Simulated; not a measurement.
C2H3S, doublet, geometry from GFN2-xTB, with bond 5-3 at 1.25 times its length.

The program was given this input:
Input:
```yaml
crystal:
  periodic: [false, false, false]
  atoms:
    - {symbol: C, position_ang: [0.05294100, -0.72357840, -0.77568242]}
    - {symbol: S, position_ang: [-0.04899591, -0.07457410, 0.80861060]}
    - {symbol: C, position_ang: [-0.03531601, 0.72953333, -0.83481913]}
    - {symbol: H, position_ang: [0.83595114, -1.37166937, -1.11628781]}
    - {symbol: H, position_ang: [1.04284124, 1.50715564, -1.11634642]}
    - {symbol: H, position_ang: [-0.98497645, 1.17749431, -1.09843144]}
basis:
  gaussian:
    orbitals: cc-pVDZ
hamiltonian:
  xc: hf
magnetization: {spin_polarized: true, initial_magnetization: 1}
```

Predict the number of basis functions from HF/cc-pVDZ.

61

What total energy does HF/cc-pVDZ give?

-474.9009 Eh
